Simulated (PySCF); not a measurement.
C₃H₈O₂Si, SMILES OC[SiH]1COC1. Atoms are numbered in the order given.

```xyz
14

O      2.6650    -0.0358     0.5299
C      1.7645     0.0788    -0.5731
Si     0.0238     0.4401     0.0896
C     -1.0663    -0.9477     0.7995
O     -2.1837    -0.4638     0.0157
C     -1.5649     0.3967    -0.9672
H      2.7204     0.8334     0.9497
H      2.1037     0.8259    -1.3218
H      1.7761    -0.8941    -1.0931
H      0.1518     1.6394     0.9806
H     -0.7752    -1.9765     0.5031
H     -1.3245    -0.9638     1.8717
H     -2.1626     1.3129    -1.1127
H     -1.4727    -0.1084    -1.9511
```

Geometry optimised at r2SCAN-D4/def2-SVP. This is a generated structure with no PubChem entry under its InChIKey; it may be hypothetical. The values are those of a single conformer.

These are PBE/def2-TZVP run with PySCF values and carry that method's errors.

Atomic charges (e):

```tsv
atom	meta-Löwdin	Löwdin	IAO
O1	-0.51	-0.03	-0.53
C2	-0.24	-0.48	-0.34
Si3	0.67	0.31	[?]
C4	-0.24	-0.40	[?]
O5	-0.38	0.14	-0.39
C6	-0.24	-0.41	[?]
H7	0.34	0.17	0.36
H8	0.11	0.12	[?]
H9	0.13	0.13	[?]
H10	-0.10	-0.02	-0.12
H11	0.11	0.12	[?]
H12	0.12	0.12	[?]
H13	0.12	0.12	[?]
H14	0.11	0.12	[?]
```

### Question
Complete the blanks. (Estimate from the structure and the level; the computed values follow.)

### Answer

- Si3, IAO: 0.84
- C4, IAO: -0.33
- C6, IAO: -0.34
- H8, IAO: 0.14
- H9, IAO: 0.16
- H11, IAO: 0.14
- H12, IAO: 0.15
- H13, IAO: 0.15
- H14, IAO: 0.13

Computed Mayer and Wiberg (Löwdin basis) orders of the bonds:
| bond | Mayer | Wiberg |
|---|---|---|
| O1–C2 | 1.01 | 1.58 |
| C2–Si3 | 0.98 | 1.13 |
| Si3–C4 | 1.00 | 1.08 |
| C4–O5 | 1.01 | 1.43 |
| Si3–C6 | 0.96 | 1.08 |
| O5–C6 | 1.01 | 1.44 |
| O1–H7 | 0.90 | 1.02 |
| C2–H8 | 0.92 | 0.89 |
| C2–H9 | 0.93 | 0.88 |
| Si3–H10 | 0.92 | 0.88 |
| C4–H11 | 0.92 | 0.89 |
| C4–H12 | 0.94 | 0.90 |
| C6–H13 | 0.94 | 0.90 |
| C6–H14 | 0.92 | 0.89 |
